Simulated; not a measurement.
OTi (SMILES [O]=[Ti]), triplet (typed; the unrestricted solution is spin-contaminated), at a GFN2-xTB geometry (such geometries of metal compounds can be far from the true shape).

Here is a job for the program.
Input:
```yaml
crystal:
  periodic: [false, false, false]
  atoms:
    - {symbol: Ti, position_ang: [-0.00000000, -0.00000000, -0.44737439]}
    - {symbol: O, position_ang: [0.00000000, 0.00000000, 1.23027959]}
basis:
  gaussian:
    orbitals: 6-31G*
hamiltonian:
  xc: hf
magnetization: {spin_polarized: true, initial_magnetization: 2}
```

Task: Predict the total energy from HF/6-31G*.

Result: -923.2012 Eh

Task: Estimate the number of basis functions that HF/6-31G* returns for this input.

Result: 51

Task: Estimate the <S^2> that HF/6-31G* returns for this input.

Result: 2.367
